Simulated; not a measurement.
Input:

Input:
```yaml
crystal:
  periodic: [false, false, false]
  atoms:
    - {symbol: Si, position_ang: [-0.00000000, -0.00000000, -1.23570419]}
    - {symbol: C, position_ang: [0.00000000, 0.00000000, 0.57438802]}
    - {symbol: O, position_ang: [0.00000000, 0.00000000, 1.73169132]}
basis:
  gaussian:
    orbitals: def2-TZVP
hamiltonian:
  xc: {name: HF}
magnetization: {spin_polarized: true, initial_magnetization: 2}
relax: {f_tol: 0.003, max_steps: 100}
```

Question: Which total energy does the run end on?

Answer: -401.66125 Eh (HF/def2-TZVP). The basis has 99 functions.
